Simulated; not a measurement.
Saddle search on CH7BOSe, closed shell by partitioned rational-function steps on PBE0-D4/def2-TZVP gradients, from this start:

```
atom    x (Å)    y (Å)    z (Å)
  B1  -0.8557   0.1304  -0.5918
  O2   0.0519   0.0583   0.5929
  C3   0.6126  -1.1860   0.9349
  H4  -1.9823   0.5105  -0.3629
  H5  -0.6879  -0.7602  -1.4032
  H6   0.7340   1.0765  -0.1169
 Se7   0.2570   1.8411  -1.4707
  H8   1.2995  -1.0410   1.7819
  H9  -0.1786  -1.8906   1.2439
 H10   1.1655  -1.6355   0.0894
 H11  -0.4161   2.8964  -0.6973
```

| step | energy less the last (meV) | largest force (eV/Å) | curvature followed (eV/Å²) |
| --- | --- | --- | --- |
| 1 | 27.7 | 0.415 | -7.09 |
| 2 | 13.9 | 0.166 | -7.09 |
| 3 | 10.6 | 0.238 | -7.09 |
| 4 | 8.1 | 0.202 | -7.08 |
| 5 | 9.0 | 0.305 | -7.09 |
| 6 | 7.3 | 0.317 | -7.08 |
| 7 | 5.0 | 0.212 | -7.08 |
| 8 | 1.7 | 0.125 | -7.09 |
| 9 | 2.1 | 0.134 | -7.10 |
| 10 | 1.0 | 0.075 | -7.10 |
| 11 | 0.2 | 0.031 | -7.10 |
| 12 | 0.1 | 0.026 | -7.10 |
| 13 | 0.1 | 0.015 | -7.10 |
| 14 | 0.1 | 0.021 | -7.10 |
| 15 | 0.1 | 0.038 | -7.10 |
| 16 | 0.1 | 0.033 | -7.11 |
| 17 | 0.1 | 0.030 | -7.15 |
| 18 | 0.0 | 0.032 | -7.21 |
| 19 | 0.1 | 0.043 | -7.28 |
| 20 | 0.0 | 0.034 | -7.44 |
| 21 | 0.0 | 0.015 | -7.46 |
| 22 | 0.0 | 0.006 | -7.47 |

The search ended at:

```json
{"atom": "B1", "x (Å)": "-0.9589", "y (Å)": "0.1190", "z (Å)": "-0.4976"}
{"atom": "O2", "x (Å)": "-0.1336", "y (Å)": "0.0238", "z (Å)": "0.7387"}
{"atom": "C3", "x (Å)": "0.6600", "y (Å)": "-1.1415", "z (Å)": "0.8806"}
{"atom": "H4", "x (Å)": "-1.9829", "y (Å)": "0.7155", "z (Å)": "-0.3476"}
{"atom": "H5", "x (Å)": "-0.9131", "y (Å)": "-0.8393", "z (Å)": "-1.2169"}
{"atom": "H6", "x (Å)": "0.5632", "y (Å)": "1.0010", "z (Å)": "0.0623"}
{"atom": "Se7", "x (Å)": "0.4453", "y (Å)": "1.6441", "z (Å)": "-1.4488"}
{"atom": "H8", "x (Å)": "1.2000", "y (Å)": "-1.0740", "z (Å)": "1.8255"}
{"atom": "H9", "x (Å)": "0.0217", "y (Å)": "-2.0270", "z (Å)": "0.8880"}
{"atom": "H10", "x (Å)": "1.3775", "y (Å)": "-1.2365", "z (Å)": "0.0566"}
{"atom": "H11", "x (Å)": "-0.2792", "y (Å)": "2.8147", "z (Å)": "-0.9407"}
```

Run time: the run behind this (11 atoms in its input) took 19 s on 8 threads of Intel Xeon 6975P-C. Launch command: `dft run in.yaml --threads 8 --pin off --events-out ev --progress --plain --max-ram 19148MiB`. The host was shared, and the program was a development build.
